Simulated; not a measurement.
Complexes of Ni with 8 d electrons: PBE0-D4/def2-SVP single points on relaxed structures, gas phase. Core potentials for I, no spin–orbit coupling. HOMO and LUMO are taken over both spins. Binding counts from free atoms in the multiplicity of their measured ground term, without zero-point energy. Singlets are spin-restricted. Names give formal oxidation states. A dash marks a value that wasn't run or was left out as unsound. The structures are stationary points that may keep the symmetry of their start. Remarks come from the PBE and PBE0 runs and from stability tests at other levels; not every state was tested.

Q: Estimate the order by LUMO (eV), lowest first.
A. NiH2(phosphinine)2 (C10H12NiP2) (singlet)
B. trans-Ni(CN)2(AsMe3)2 (C8H18As2N2Ni) (singlet)
C. Ni tetrapyrazinoporphyrazine (C24H8N16Ni) (singlet)
D. Ni(NH2)2 (NiN2H4) (triplet)
E. Ni(tmeda)(SMe)2 (C8H22N2NiS2) (singlet)
F. Ni(3-Meacac)2 (C12H18NiO4) (triplet)
G. trans-NiI2(SMe2)2 (C4H12I2NiS2) (singlet)
H. trans-NiH2(CO)2 (C2H2NiO2) (singlet)
I. Ni tetraethynylporphyrin (C28H12N4Ni) (singlet)
J. cis-Ni(mmp)2 (C10H22NiO4) (singlet)

A: C (-3.60), I (-2.91), H (-2.55), G (-2.34), D (-1.95), A (-1.18), F (-1.02), B (-0.87), E (-0.48), J (-0.37).

In full:

```json
{"species": "cis-Ni(mmp)2 (C10H22NiO4)", "atoms": "37", "state": "singlet", "geometry": "r2SCAN-D4/def2-SVP", "HOMO (eV)": "-5.35", "LUMO (eV)": "-0.37", "gap (eV)": "4.97", "binding per atom (eV)": "–", "lowest of the spins relaxed": "–", "point group (within 0.1 Å)": "C2", "remarks": "triplet lower at PBE0, restricted SCF unstable in HF"}
{"species": "Ni tetraethynylporphyrin (C28H12N4Ni)", "atoms": "45", "state": "singlet", "geometry": "PBE-D4/def2-SVP", "HOMO (eV)": "-5.77", "LUMO (eV)": "-2.91", "gap (eV)": "2.86", "binding per atom (eV)": "5.78", "lowest of the spins relaxed": "singlet, of singlet/triplet", "point group (within 0.1 Å)": "D4h", "remarks": "restricted SCF unstable in HF"}
{"species": "Ni(tmeda)(SMe)2 (C8H22N2NiS2)", "atoms": "35", "state": "singlet", "geometry": "PBE-D4/def2-SVP", "HOMO (eV)": "-4.71", "LUMO (eV)": "-0.48", "gap (eV)": "4.23", "binding per atom (eV)": "3.95", "lowest of the spins relaxed": "–", "point group (within 0.1 Å)": "C2", "remarks": "restricted SCF unstable in HF"}
{"species": "trans-NiI2(SMe2)2 (C4H12I2NiS2)", "atoms": "21", "state": "singlet", "geometry": "PBE-D4/def2-SVP", "HOMO (eV)": "-6.18", "LUMO (eV)": "-2.34", "gap (eV)": "3.84", "binding per atom (eV)": "–", "lowest of the spins relaxed": "–", "point group (within 0.1 Å)": "–", "remarks": "triplet lower at PBE0, restricted SCF unstable in HF"}
{"species": "trans-Ni(CN)2(AsMe3)2 (C8H18As2N2Ni)", "atoms": "31", "state": "singlet", "geometry": "PBE-D4/def2-SVP", "HOMO (eV)": "-6.94", "LUMO (eV)": "-0.87", "gap (eV)": "6.08", "binding per atom (eV)": "4.05", "lowest of the spins relaxed": "singlet, of singlet/triplet", "point group (within 0.1 Å)": "–", "remarks": "restricted SCF unstable in HF"}
{"species": "Ni tetrapyrazinoporphyrazine (C24H8N16Ni)", "atoms": "49", "state": "singlet", "geometry": "r2SCAN-D4/def2-SVP", "HOMO (eV)": "-6.25", "LUMO (eV)": "-3.60", "gap (eV)": "2.65", "binding per atom (eV)": "5.80", "lowest of the spins relaxed": "–", "point group (within 0.1 Å)": "D4h", "remarks": "restricted SCF unstable in HF, spin-contaminated (⟨S²⟩ up to 2.15) (triplet)"}
{"species": "Ni(NH2)2 (NiN2H4)", "atoms": "7", "state": "triplet", "geometry": "r2SCAN-D4/def2-TZVP", "HOMO (eV)": "-5.79", "LUMO (eV)": "-1.95", "gap (eV)": "3.84", "binding per atom (eV)": "3.14", "lowest of the spins relaxed": "–", "point group (within 0.1 Å)": "D2h", "remarks": "near-degenerate levels, lower spin may lie lower, restricted SCF unstable at other levels (singlet), restricted SCF unstable (singlet)"}
{"species": "NiH2(phosphinine)2 (C10H12NiP2)", "atoms": "25", "state": "singlet", "geometry": "PBE-D4/def2-SVP", "HOMO (eV)": "-5.42", "LUMO (eV)": "-1.18", "gap (eV)": "4.24", "binding per atom (eV)": "4.57", "lowest of the spins relaxed": "singlet, of singlet/triplet", "point group (within 0.1 Å)": "–", "remarks": "restricted SCF unstable in HF"}
{"species": "trans-NiH2(CO)2 (C2H2NiO2)", "atoms": "7", "state": "singlet", "geometry": "PBE-D4/def2-SVP", "HOMO (eV)": "-7.80", "LUMO (eV)": "-2.55", "gap (eV)": "5.25", "binding per atom (eV)": "4.36", "lowest of the spins relaxed": "–", "point group (within 0.1 Å)": "D2h", "remarks": "–"}
{"species": "Ni(3-Meacac)2 (C12H18NiO4)", "atoms": "35", "state": "triplet", "geometry": "PBE-D4/def2-SVP", "HOMO (eV)": "-6.08", "LUMO (eV)": "-1.02", "gap (eV)": "5.06", "binding per atom (eV)": "–", "lowest of the spins relaxed": "–", "point group (within 0.1 Å)": "C2", "remarks": "singlet lower at PBE0, restricted SCF unstable in HF (singlet)"}
```

The gap (eV) runs from 2.65 (Ni tetrapyrazinoporphyrazine) to 6.08 (trans-Ni(CN)2(AsMe3)2).

Wall times, where recorded: PBE0-D4/def2-TZVP single point (9 runs, 7 to 49 atoms), 3.9 to 72 s each on 2 to 6 threads, plus one NVIDIA H100 GPU for 5 of the runs; PBE0-D4/def2-SVP single point (16 runs, 7 to 49 atoms), 2 s to 2.5 min each on 2 to 6 threads, plus one NVIDIA H100 GPU for 7 of the runs; r2SCAN-D4/def2-TZVP relaxation (7 atoms), 20 s on 4 threads; PBE-D4/def2-SVP relaxation (7 runs, 7 to 45 atoms), 9.5 to 48 s each on 2 to 6 threads, plus one NVIDIA H100 GPU for 4 of the runs; r2SCAN-D4/def2-SVP relaxation (2 runs, 37 to 49 atoms), 31 to 80 s each on one NVIDIA H100 GPU, with 2 to 4 threads. They ran on 2 to 6 threads of various AMD EPYC, Arm Neoverse and Intel Xeon processors, plus one NVIDIA H100 GPU for 18 of the runs. Launch command of the longest: `dft run in.yaml --threads 4 --pin off --events-out ev --progress --plain --max-ram 9574MiB`. The times give a sense of scale, and aren't a controlled comparison. The hosts and some GPUs were shared, and the program was a development build.
